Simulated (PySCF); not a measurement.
The vertical singlet excitations below were computed for one of the candidates. Method: TDDFT wB97X-D/def2-SVPD, vertical, gas phase, core orbitals frozen in the response in PySCF. Geometries: GFN2-xTB, one conformer each.

| state | ν̃ (cm⁻¹) | f | main configurations (H = HOMO, L = LUMO) |
| --- | --- | --- | --- |
| S1 | 58570 | 0.0003 | H-1→L+2 (71%), H-1→L+3 (24%) |
| S2 | 65180 | 0.0019 | H→L (67%), H→L+1 (21%) |
| S3 | 66990 | 0.283 | H→L+2 (77%), H→L+3 (11%) |
| S4 | 68830 | 0.093 | H-1→L (73%), H-1→L+4 (8%) |
| S5 | 69790 | 0.021 | H→L+1 (36%), H→L+4 (33%) |
| S6 | 69970 | 0.013 | H→L+5 (38%), H→L+4 (17%), H-3→L (16%) |
| S7 | 71030 | 0.0050 | H→L+3 (71%), H→L+2 (9%) |
| S8 | 71090 | 0.020 | H-3→L (57%), H→L+5 (12%) |

**Question.** Which candidate is it?
A. `CO/C=C/C(C)C`
B. `C/C=C(/C)COC`
C. `C(C)(C)/C=C\OC`
D. `COC(=O)OC1CC1`

**Answer.** D. Its S1, at 7.26 eV, is the highest among the candidates; the nearest of the others has S1 at 6.83 eV. S1 is HOMO-1→LUMO+2 (71%), HOMO-1→LUMO+3 (24%). Löwdin shares by element: HOMO carbon 52% or more, oxygen 28% or more (atoms not listed hold the other 20%); LUMO carbon 43% or more, oxygen 16% or more (atoms not listed hold the other 41%). At the same level the other candidates give, for their lowest levels:
- `CO/C=C/C(C)C`: 6.66 eV (f 0.054); 6.89 eV (f 0.000); 7.02 eV (f 0.396); 7.41 eV (f 0.001); 7.90 eV (f 0.002); T1 4.58 eV; HOMO -8.26, LUMO 2.36 eV
- `C/C=C(/C)COC`: 6.83 eV (f 0.005); 7.06 eV (f 0.020); 7.13 eV (f 0.388); 7.58 eV (f 0.024); 7.89 eV (f 0.002); T1 4.47 eV; HOMO -8.85, LUMO 2.17 eV
- `CO/C=C\C(C)C`: 6.36 eV (f 0.040); 6.73 eV (f 0.514); 7.16 eV (f 0.002); 7.35 eV (f 0.000); 7.84 eV (f 0.015); T1 4.33 eV; HOMO -8.12, LUMO 2.36 eV

Shape of the structure used: `[CH3:1][O:2][C:3](=[O:4])[O:5][CH:6]1[CH2:7][CH2:8]1`: C1–O2–C3–O4 0°, O2–C3–O5–C6 -179°, C3–O5–C6–C7 148°.
Triplets come from the Tamm–Dancoff approximation.

Timing: 4 timed runs behind this (TDDFT wB97X-D/def2-SVPD; inputs of 16 to 19 atoms) needed 51 to 85 s of wall time each, on one thread (processor not recorded).
